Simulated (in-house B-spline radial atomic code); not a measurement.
# BLYP excitations of the uranium ion U⁶⁺

Method: BLYP. Computed with an all-electron radial atomic-structure program (B-spline basis): linear response of the closed shell [Xe] 4f14 5d10 6s2 6p6 with the functional's adiabatic kernel; scalar-relativistic (spin-free one-electron X2C), finite nucleus, no spin-orbit coupling, no double excitations, S, P, D and F terms only; shells from n = 4 respond. Only terms of natural parity with L up to 3 were computed.

Spin-orbit coupling is strong here, so these LS terms don't match observed levels.

Command:
```bash
python run_td.py task.json out
```
Settings (radii: box in bohr, nucleus in fm):
```
Z                        92
electrons                86
configuration            [Xe] 4f14 5d10 6s2 6p6
hamiltonian              x2c
method                   b88,lyp
box_radius               14.35
rms_radius               5.8571
intervals                69
```

Run time, properties included: 2.3 s on 1 thread of AMD EPYC 9R45 96-Core Processor (Zen 5), on a shared host.

The lowest states, in the order of their Tamm-Dancoff energies; the method's threshold (minus the highest occupied level) is 85.98 eV. Labels give the largest channel, * marks a mixed state, and oscillator strengths are full-response dipole values. Semilocal kernels can invert the small singlet-triplet splittings of Rydberg terms. Energies in eV:

```tsv
state	full response	Tamm-Dancoff	oscillator strength
6p → 5f 3D	13.529	13.601	-
6p → 5f 1D	16.643	16.890	-
6p → 6d 3P	28.321	28.377	-
6p → 6d 3F	28.593	28.660	-
6p → 6d 1F	30.30	30.33	-
6p → 6d 1P*	34.74	35.34	2.69
6p → 7s 3P	35.71	35.72	-
6p → 7s 1P	36.91	37.27	4.51
6s → 5f 3F	?	?	-
6s → 5f 1F	43.27	43.31	-
6p → 7p 3S	44.58	44.59	-
6p → 7p 3D	44.87	44.87	-
6p → 7p 1D	45.28	45.29	-
6p → 7p 1S	47.34	47.50	-
6p → 6f 3D	?	?	-
6p → 6f 1D	53.91	53.91	-
```

(1) Where does 6p → 6f 3D lie?

(2) Where does 6s → 5f 3F lie?

(3) How large is the singlet-triplet splitting of 6p → 5f (D terms) in Tamm-Dancoff?

(4) What polarisabilities and dispersion coefficient does the method give?

Results:

(1) At 53.21 eV in full response, 53.22 eV in Tamm-Dancoff.

(2) At 41.67 eV in full response, 41.71 eV in Tamm-Dancoff.

(3) 3.29 eV, from the unrounded values.

(4) Dipole 4.951 bohr³, quadrupole 15.96 bohr⁵, C6 29.59 hartree·bohr⁶ for two such species.
